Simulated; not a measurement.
Reactions of CH$_{6}$BFSn (`FC[BH][SnH3]`).

Gas-phase electronic energies from the program, PBE0-D4/def2-TZVP geometries. CCSD(T)/CBS is the MP2 limit (def2-TZVPP, def2-QZVPP) plus CCSD(T) − MP2 in def2-TZVPP, frozen cores. This one scheme is used for every species, atoms too. Functionals use def2-TZVPP. No spin–orbit coupling; open shells (•) take unrestricted orbitals. Spin–orbit coupling would lower the free atoms: a little for B, C, F; strongly for Sn. Elements past krypton have def2 core potentials. For I, Sn outer-core shells are correlated without core-valence functions, so the limit isn't a true one: a few kJ/mol of doubt a bond, and 10 to 20 or more in all where bonds break to atoms. Each species was taken in one conformer, which may not be the lowest.

```
                                                       reaction  ωB97M-V (eV)  PBE0-D4 (eV)  CCSD(T)/CBS(def2) (eV)
                     `FC[BH][SnH3]` → B• + C• + F• + 6 H• + Sn•         32.16         32.03                   32.11
                    `FC[BH][SnH3]` + NH₃ → `N[BH][SnH3]` + `CF`         -1.46         -1.46                   -1.46
      `FC[BH][SnH3]` + `N[SiH2]I` → `N[BH][SnH3]` + `FC[SiH2]I`         -0.66         -0.68                   -0.66
                  `FC[BH][SnH3]` + `CC` → `CC[BH][SnH3]` + `CF`          0.10          0.08                    0.05
                       `FC[BH][SnH3]` + H–F → `FBCF` + `[SnH4]`         -1.57         -1.47                   -1.40
`FC[BH][SnH3]` + `OC(F)[SiH3]` → `F[CH]([SiH3])[SnH3]` + `OBCF`         -1.75         -1.68                   -1.78
                       `FC[BH][SnH3]` + H₂O → `OBCF` + `[SnH4]`         -1.55         -1.46                   -1.40
     `FC[BH][SnH3]` + `C[SiH](O)I` → `FCBI` + `C[SiH](O)[SnH3]`          0.10          0.02                    0.06
                           `FC[BH][SnH3]` → `[BH2][SnH2][CH2]F`          0.56          0.58                    0.47
        `FC[BH][SnH3]` + `F[SiH3]` → `F[SiH2][BH][SnH3]` + `CF`          0.28          0.18                    0.20
```

Largest T1 diagnostic: 0.014, for `N[BH][SnH3]`.

Wall-clock times of runs on species here (2 to 13 atoms): PBE0-D4/def2-TZVPP single point (21 runs), 0.15 to 3.7 s each; wB97M-V/def2-TZVPP single point (21 runs), 0.55 to 15 s each; PBE0-D4/def2-TZVP relaxation (21 runs), 0.76 to 76 s each; CCSD(T)/def2-TZVPP single point (21 runs), 0.25 s to 4.8 min each. They ran on 2 to 4 threads of various AMD EPYC, Arm Neoverse and Intel Xeon processors (where recorded). Some hosts were shared, and the program was a development build.
